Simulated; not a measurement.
Values are calculated unless marked as measured or tabulated.
Task: Species: Bk I. Configuration: [Rn] 5f(up 6, down 3) 7s2 (spins set by hand, not the high-spin state). Code: a radial shooting solver on a logarithmic mesh with Libxc functionals. Model: scalar-relativistic Kohn-Sham, BLYP, spin-polarised, spherical densities, finite nucleus; Fermi nuclear charge, rms radius 5.82 fm (estimated from 0.836 A^(1/3) + 0.57 fm). Some entries of the table are withheld. Estimate them.

orbital,occ.,eigenvalue (hartree),<r^2> (bohr^2)
1s down,1,-4853.425,0.0002247
1s up,1,-4853.425,0.0002247
2s up,1,-926.4147,0.003332
2s down,1,-926.4143,0.003332
2p up,3,-754.9344,0.003068
2p down,3,-754.9340,0.003068
3s up,1,-237.8299,0.02136
3s down,1,-237.8167,0.02136
3p up,3,-190.8047,0.02340
3p down,3,-190.7907,0.02340
3d up,5,-153.1818,0.01958
3d down,5,-153.1708,0.01958
4s up,1,-62.40101,0.09743
4s down,1,-62.39244,0.09743
4p up,3,-47.06762,0.1154
4p down,3,-47.06050,0.1154
4d up,5,-32.75398,0.1250
4d down,5,-32.74606,0.1250
4f up,7,-18.00502,0.1203
4f down,7,-17.99237,0.1203
5s up,1,-14.15036,0.4043
5s down,1,-14.10914,0.4034
5p up,3,-9.28925,0.5188
5p down,3,-9.23618,0.5175
5d up,5,-4.47962,0.7080
5d down,5,-4.41702,0.7067
6s up,1,(1),(2)
6s down,1,(3),(4)
6p up,3,-0.88316,3.196
6p down,3,-0.84348,3.267
5f up,6,-0.14970,(5)
7s up,1,-0.14354,17.83
7s down,1,-0.13874,18.39
5f down,3,-0.09111,(6)

Result: 
(1) 6s up eigenvalue (hartree): -2.01237
(2) 6s up <r^2> (bohr^2): 1.969
(3) 6s down eigenvalue (hartree): -1.95610
(4) 6s down <r^2> (bohr^2): 1.988
(5) 5f up <r^2> (bohr^2): 1.941
(6) 5f down <r^2> (bohr^2): 2.120

Cost: the calculation behind this took 0.44 s (wall time) on one thread (processor not recorded).
